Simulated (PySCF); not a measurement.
Al(Cl)3(NH3) cation (AlCl₃H₃N), SMILES N.[Cl][Al]([Cl])[Cl] (of its parts, which are bonded in the computed structure), charge +1, multiplicity 2.

Coordinates come from a r2SCAN-D4/def2-SVP optimisation. The spin state was assumed, not searched. The isomer is the one that the SMILES or the coordinates give; other isomers of the formula were not compared.

Calculation: r2SCAN-D4/def2-SVP in PySCF.

Frequencies are harmonic and unscaled.

A small imaginary wavenumber (i) marks a very flat motion, where grid noise or a shallow saddle decides the sign.

Modes within 1.5 cm⁻¹ of each other (mostly degenerate sets) share a row, with their intensities summed.

| mode | ν (cm⁻¹) | IR (km/mol) | moving atoms (share of kinetic energy) |
|---|---|---|---|
| 1 | 24i | 0.0 | H 99 % |
| 2–3 | 28 | 0.0 | Cl 85 %, Al 11 % |
| 4–5 | 137 | 11.1 | N 38 %, Cl 30 %, H 21 %, Al 10 % |
| 6 | 155 | 29.2 | Cl 50 %, Al 30 %, N 17 % |
| 7 | 374 | 11.3 | Cl 75 %, N 17 % |
| 8–9 | 476 | 21.2 | Al 58 %, Cl 41 % |
| 10 | 553 | 48.0 | Al 48 %, N 38 %, H 10 % |
| 11–12 | 718 | 15.4 | H 81 %, N 16 % |
| 13 | 1358 | 190.2 | H 84 %, N 16 % |
| 14–15 | 1618 | 55.0 | H 96 % |
| 16 | 3406 | 79.7 | H 97 % |
| 17–18 | 3507 | 203.7 | H 92 %, N 8 % |
